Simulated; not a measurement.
Species: Pb III. Configuration: [Xe] 4f14 5d9.75 6s2 6p0.25 (fractional occupations, a model configuration). Calculated with a radial shooting solver on a logarithmic mesh with Libxc functionals: non-relativistic Kohn-Sham, exchange-only PBE, spin-polarised, spherical densities, point nucleus; open shells are filled with parallel spins first (spin-orbit coupling, left out, can overturn this in heavy ions); relativity is left out, which matters for an element this heavy.

Local quantities along the radius. ELF = 1/(1 + alpha^2) is the electron localisation function; alpha = (tau - tau_W)/tau_unif compares the Pauli kinetic energy density with that of the uniform gas (summed over spins); -r V(r) is the screened charge that the Kohn-Sham potential of spin up presents (atomic units); s = |grad rho|/(2 (3 pi^2)^(1/3) rho^(4/3)) is the reduced gradient; r v_xc is r times the local exchange-correlation potential of spin up (hartree bohr).

r (bohr)     ELF    alpha  -r V(r)       s   r v_xc
0.0009624  0.999  0.02415    81.56  0.3804  -0.1019
0.001315   0.999  0.02610    81.38  0.3877  -0.1245
0.001782   0.999  0.02893    81.15  0.3975  -0.1532
0.002415   0.999  0.03329    80.83  0.4111  -0.1896
0.003273   0.998  0.04027    80.41  0.4301  -0.2347
0.004436   0.997  0.05216    79.83  0.4567  -0.2888
0.00606    0.994  0.07483    79.04  0.4953  -0.3518
0.008213   0.986   0.1202    78.01  0.5474  -0.4161
0.01113    0.952   0.2239    76.68  0.6146  -0.4751
0.01508    0.812   0.4805    74.95  0.6786  -0.5191
0.02061    0.479    1.044    72.68  0.6530  -0.5464
0.02793    0.332    1.419    69.90  0.4369  -0.5837
0.03785    0.517   0.9659    66.52  0.2710  -0.7154
0.0513     0.709   0.6402    62.41  0.3270  -0.8616
0.06952    0.603   0.8123    57.50  0.4367  -0.9228
0.09498    0.376    1.288    51.67  0.3417  -0.9427
0.1287     0.573   0.8626    45.42  0.2297   -1.123
0.1745     0.667   0.7063    38.67  0.3957   -1.224
0.2364     0.321    1.456    31.63  0.3964   -1.121
0.323      0.558   0.8902    24.61  0.1658   -1.341
0.4378     0.716   0.6296    18.34  0.3964   -1.446
0.5933     0.366    1.317    13.23  0.6192   -1.194
0.8041     0.422    1.170    9.333  0.3333   -1.147
1.09       0.715   0.6320    6.415  0.4795   -1.217
1.489      0.495    1.011    4.388  0.8073   -1.013
2.018      0.278    1.611    3.322   1.040  -0.8021
2.734      0.390    1.252    2.792   1.407  -0.6457
3.706      0.482    1.037    2.522   2.700  -0.4975
5.063      0.097    3.045    2.403   7.309  -0.4016
6.861      0.001    29.68    2.178   27.52  -0.1784

On this mesh the ELF has minima near r = 0.028, 0.095, 0.24, 0.69, 2.0 bohr, which separate the shells, and maxima near 0.051 (0.71), 0.15 (0.68), 0.44 (0.72), 1.1 (0.71), 3.7 (0.48).

Time and hardware: the run behind this took 0.24 s (wall time) on one thread (processor not recorded).
